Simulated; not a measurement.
Results of a calculation; reference values are marked as such.
Br3+, configuration [Ar] 3d10 4s2 4p(up 1.25, down 0.75) (fractional occupations, a model configuration). Level of theory: non-relativistic Kohn-Sham, PBE, spin-polarised, spherical densities, point nucleus (a radial shooting solver on a logarithmic mesh with Libxc functionals).

X-ray form factor f0, the Fourier transform of the density (f0(0) = 32):

| sin(theta)/lambda (1/angstrom) | f0 (electrons) |
|---|---|
| 0.05 | 31.634 |
| 0.1 | 30.611 |
| 0.15 | 29.128 |
| 0.2 | 27.414 |
| 0.25 | 25.655 |
| 0.3 | 23.964 |
| 0.4 | 20.915 |
| 0.5 | 18.246 |
| 0.6 | 15.855 |
| 0.8 | 11.905 |
| 1 | 9.190 |
| 1.25 | 7.222 |
| 1.5 | 6.151 |
| 2 | 4.842 |

The calculation behind this took 0.14 s (wall time) on one thread (processor not recorded).
